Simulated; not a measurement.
Ionisation ladder of lawrencium, from Lr LXXXIX to Lr CIII. Each ion is in the ground configuration listed by NIST, and IE = E(next ion) - E(this ion), with E = 0 for the bare nucleus. Method: Dirac Kohn-Sham, PBE, spin-unpolarised, spherical densities, point nucleus; open shells are shared between the two j in proportion to 2j + 1; computed with a radial shooting solver on a logarithmic mesh with Libxc functionals.

Lr LXXXIX: configuration [Ne] 3s2 3p3; E (hartree) -26645.2664; IE, Delta-SCF (eV) 13950.0; -e(HOMO) (eV) 13213.8; HOMO 3p3/2; IE, NIST (eV) 13300; kind theory; error (eV) +650.0
Lr XC: configuration [Ne] 3s2 3p2; E (hartree) -26132.6136; IE, Delta-SCF (eV) 14144.9; -e(HOMO) (eV) 13403.6; HOMO 3p3/2; IE, NIST (eV) 15300; kind theory; error (eV) -1155.1
Lr XCI: configuration [Ne] 3s2 3p1; E (hartree) -25612.7995; IE, Delta-SCF (eV) 14339.2; -e(HOMO) (eV) 13593.1; HOMO 3p3/2; IE, NIST (eV) 15600; kind theory; error (eV) -1260.8
Lr XCII: configuration [Ne] 3s2; E (hartree) -25085.8427; IE, Delta-SCF (eV) 16136.8; -e(HOMO) (eV) 16038.5; HOMO 3s1/2; IE, NIST (eV) 16000; kind theory; error (eV) +136.8
Lr XCIII: configuration [Ne] 3s1; E (hartree) -24492.8256; IE, Delta-SCF (eV) 16333.9; -e(HOMO) (eV) 16235.1; HOMO 3s1/2; IE, NIST (eV) 16200; kind theory; error (eV) +133.9
Lr XCIV: configuration [Ne]; E (hartree) -23892.5672; IE, Delta-SCF (eV) 34841; -e(HOMO) (eV) 32220; HOMO 2p3/2; IE, NIST (eV) 32400; kind theory; error (eV) +2441.4
Lr XCV: configuration [He] 2s2 2p5; E (hartree) -22612.1710; IE, Delta-SCF (eV) 35376; -e(HOMO) (eV) 32729; HOMO 2p3/2; IE, NIST (eV) 32900; kind theory; error (eV) +2476.0
Lr XCVI: configuration [He] 2s2 2p4; E (hartree) -21312.1277; IE, Delta-SCF (eV) 35912; -e(HOMO) (eV) 33241; HOMO 2p3/2; IE, NIST (eV) 33400; kind theory; error (eV) +2512.5
Lr XCVII: configuration [He] 2s2 2p3; E (hartree) -19992.3687; IE, Delta-SCF (eV) 36450; -e(HOMO) (eV) 33753; HOMO 2p3/2; IE, NIST (eV) 33900; kind theory; error (eV) +2550.2
Lr XCVIII: configuration [He] 2s2 2p2; E (hartree) -18652.8472; IE, Delta-SCF (eV) 36988; -e(HOMO) (eV) 34267; HOMO 2p3/2; IE, NIST (eV) 41600; kind theory; error (eV) -4611.6
Lr XCIX: configuration [He] 2s2 2p1; E (hartree) -17293.5484; IE, Delta-SCF (eV) 37526; -e(HOMO) (eV) 34779; HOMO 2p3/2; IE, NIST (eV) 42300; kind theory; error (eV) -4774.4
Lr C: configuration [He] 2s2; E (hartree) -15914.5085; IE, Delta-SCF (eV) 43480; -e(HOMO) (eV) 43231; HOMO 2s1/2; IE, NIST (eV) 43200; kind theory; error (eV) +280.3
Lr CI: configuration [He] 2s1; E (hartree) -14316.6365; IE, Delta-SCF (eV) 43969; -e(HOMO) (eV) 43728; HOMO 2s1/2; IE, NIST (eV) 43759; kind theory; error (eV) +210.3
Lr CII: configuration [He]; E (hartree) -12700.7948; IE, Delta-SCF (eV) 171829; -e(HOMO) (eV) 170784; HOMO 1s1/2; IE, NIST (eV) 170116; kind theory; error (eV) +1712.9
Lr CIII: configuration 1s1; E (hartree) -6386.1991; IE, Delta-SCF (eV) 173777; -e(HOMO) (eV) 172857; HOMO 1s1/2; IE, NIST (eV) 172928; kind theory; error (eV) +849.3

Reference values: NIST Atomic Spectra Database (exp. = measured, semi-emp. = semi-empirical, theory = theoretical value adopted there). The ionisation energy per charge of the ion left behind rises most, in proportion, at Lr CII ([He]), from 435.34 to 1684.6 eV. Spin polarisation and multiplet splitting are left out, so open shells lie too high by an amount that depends on their filling. Sharing an open shell by 2j + 1 raises it above the true ground level by a part of the spin-orbit splitting, which enters the differences from NIST. Nuclear size, the Breit interaction and QED, all absent here, shift the 1s and 2s values of heavy ions.

Beside tabulated values, note that spin-unpolarised runs miss the spin-polarisation part of the exchange energy of open shells.

Run times: 15 timed runs behind this took 0.01 to 0.06 s of wall time each (median 0.03 s), on one thread (processor not recorded).
